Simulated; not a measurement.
Reaction (formal exchange of groups at a C–Zn bond): `[CH3][Zn][CH2]S` + CH₃NH₂ → `NCCS` + `[CH3][ZnH]`

Program: an electronic-structure code. Geometries: PBE0-D4/def2-TZVP. ΔE: electronic, gas phase. CCSD(T)/CBS adds triple-zeta CCSD(T) − MP2 to the extrapolated MP2 energy (def2 sets, frozen cores). DFT in def2-TZVPP. B3LYP here is the variant with VWN-RPA as its local correlation; programs differ in this. Scalar relativity is left out up to krypton. Each species was taken in one conformer, which may not be the lowest.

**Question.** Is it downhill or uphill in electronic energy at CCSD(T)/CBS, and by how much? (Best estimate.)

**Answer.** The calculation gave: Uphill: ΔE = +2.7 kcal/mol.

**Question.** What do these levels give: r2SCAN-D4, ωB97X-V, B2PLYP, B3LYP, HF/def2-QZVPP, SCS-MP2/def2-QZVPP? (An estimate is asked.)

**Answer.** The calculation gave: r2SCAN-D4 2.1, ωB97X-V 0.8, B2PLYP 2.6, B3LYP 2.9, HF/def2-QZVPP 0.6, SCS-MP2/def2-QZVPP 2.7 kcal/mol.

Largest T1 diagnostic among the species: 0.014.

The D4 term adds −1.2 kcal/mol with B3LYP and −0.6 kcal/mol with PBE0; it sums over pairs of atoms, weighted by their polarisabilities, and B3LYP, whose exchange is more repulsive, gets the larger term. In def2-TZVPP, CCSD(T) changes the Hartree–Fock value by +1.2 kcal/mol (the triples alone add +0.1 kcal/mol) and MP2 changes it by +2.1 kcal/mol. From PBE to PBE0 (25 % exact exchange), in def2-TZVPP and without D4, ΔE moves by −0.8 kcal/mol.

Wall-clock times of runs on species here (6 to 11 atoms): PBE0-D4/def2-TZVPP single point (4 runs), 1 to 3.3 s each on 2 to 4 threads; wB97X-V/def2-TZVPP single point (4 runs), 2.5 to 8 s each on 2 to 4 threads; MP2/def2-QZVPP single point (2 runs), 4.9 to 24 s each on 2 threads; CCSD(T)/def2-TZVPP single point (2 runs), 7 s to 4.6 min each on 2 threads. They ran on AMD EPYC 7B13 or Arm Neoverse V2 (where recorded). Some hosts were shared, and the program was a development build.
